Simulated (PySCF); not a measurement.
## Structure from NMR data

The spectra below were simulated for a compound C$_{6}$H$_{4}$BF$_{3}$.

1H NMR (400 MHz, computed): δ 7.80 (d, J = 8.2 Hz, 1H), 7.66 (dd, J = 8.7, 2.6 Hz, 1H), 7.51 (ddd, J = 9.2, 8.2, 4.8 Hz, 1H), 7.31 (ddd, J = 9.2, 8.6, 2.6 Hz, 1H).

13C{1H} NMR (computed): δ 166.8 (C, d, J = 318.2 Hz), 134.8 (CH, t, J = 5.8 Hz), 132.4 (CH, d, J = 4.3 Hz), 127.4 (C, td, J = 37.6, 3.7 Hz), 126.1 (CH, dt, J = 17.3, 5.6 Hz), 124.3 (CH, d, J = 18.8 Hz).

- spin–spin couplings from B3LYP/pcJ-1 (spin–dipole term only in couplings to heteroatoms)
- shielding tensors at B97-2/pcSseg-1 (GIAO)
- PBE0-D3(BJ)/def2-SVP geometry
- code: PySCF 2.14
- a single conformation, no relativistic terms, gas phase, equivalent nuclei averaged

Scale: TMS for 1H (31.38 ppm) and 13C (183.69 ppm) (reference shieldings calculated alike).

Question: Deduce the structure.

Answer: 
6 carbon signals for 6 carbons: no two carbons are equivalent. Carbon types of the structure: 2 × C, 4 × CH, which accounts for all hydrogens. δC 166.8: aromatic carbon bearing fluorine; the electronegative substituent deshields the carbon that carries it. δC 134.8, 132.4, 126.1, 124.3: aromatic CH. δC 127.4: substituted aromatic carbon. δH 7.80, 7.66, 7.51, 7.31: hydrogen on an aromatic CH; aromatic region. The protons at 7.51 and 7.31 share a coupling of 9.2 Hz (vicinal, an ortho-type coupling). The protons at 7.80 and 7.51 share a coupling of 8.2 Hz (vicinal, an ortho-type coupling).

These data were computed for `FB(F)c1cccc(F)c1`.

The shifts were computed for this structure.

A carbon bonded to boron is broadened by the quadrupolar boron nucleus and is often missing from a measured spectrum. C–F couplings over four or more bonds (about 3 Hz to the para carbon of a fluoroarene) are left out. Common functionals overestimate the size of one-bond C–F couplings by tens of Hz; these are unscaled. Multiplet labels drop couplings under 1 Hz and merge nearly equal ones. Unscaled 3J(H,H) at this level run about 10 % above measured values. Shifts are as computed. Against solution values, carbons near 30 ppm lie about +1 ppm off and those near 130 ppm about +2 ppm. Of 1309 compounds with measured shifts, 239 miss one by over three times the rms of a fit or turn the order of signals round; such compounds aren't used in these exercises.

Wall time of the runs with 14 atoms in the input: B97-2/pcSseg-1 NMR shielding, 24 s; B3LYP/pcJ-1 indirect spin-spin coupling, 93 s. They ran on one thread of Arm Neoverse V1. Each time covers all that its run computed. The hosts were shared with other jobs, which can slow a run.
